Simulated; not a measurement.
All-electron atom: Yb3+ in [Xe] 4f11 6s2 (not the ground configuration).

All-electron calculation, scalar-relativistic Kohn-Sham, SCAN, spin-unpolarised, spherical densities, finite nucleus; meta-GGA in the generalised Kohn-Sham scheme; Fermi nuclear charge, rms radius 5.3108 fm. Program: a radial shooting solver on a logarithmic mesh with Libxc functionals.

Energy parts (hartree):
part                       energy
total                 -14057.0523
kinetic                15317.1719
electron-nucleus      -34461.6256
Hartree                 5378.8742
exchange-correlation    -291.4728

Orbitals (lengths in bohr, moments of r in powers of bohr; r(max) is where P^2 peaks; r(90%) holds 90 % of the orbital's charge):
orbital	occ.	eigenvalue (hartree)	r(max)	<r>	r(90%)
1s	2	-2255.247	0.01237	0.01966	0.0357
2s	2	-384.8332	0.07052	0.08330	0.129
2p	6	-339.2822	0.05757	0.07415	0.121
3s	2	-88.92732	0.1991	0.2165	0.317
3p	6	-75.10435	0.1964	0.2161	0.323
3d	10	-58.25949	0.1605	0.1962	0.305
4s	2	-19.45052	0.4548	0.4860	0.697
4p	6	-14.87089	0.4754	0.5152	0.748
4d	10	-8.82499	0.4892	0.5538	0.830
5s	2	-3.75549	1.036	1.143	1.64
5p	6	-2.60215	1.169	1.315	1.91
4f	11	-2.17916	0.4728	0.6711	1.11
6s	2	-1.07971	2.461	2.664	3.77

The highest occupied level is 6s at -29.380 eV. The electron density at the nucleus is 1.085e+06 e/bohr^3 (large components only). Summed over all electrons, <r^2> = 43.49 bohr^2, which gives a Langevin (diamagnetic) susceptibility term of -34.4 x 10^-6 cm^3/mol. The density falls to 0.001 e/bohr^3 at r = 4.09 bohr.

Time and hardware: the calculation behind this needed 0.25 s of wall time on one thread (processor not recorded).
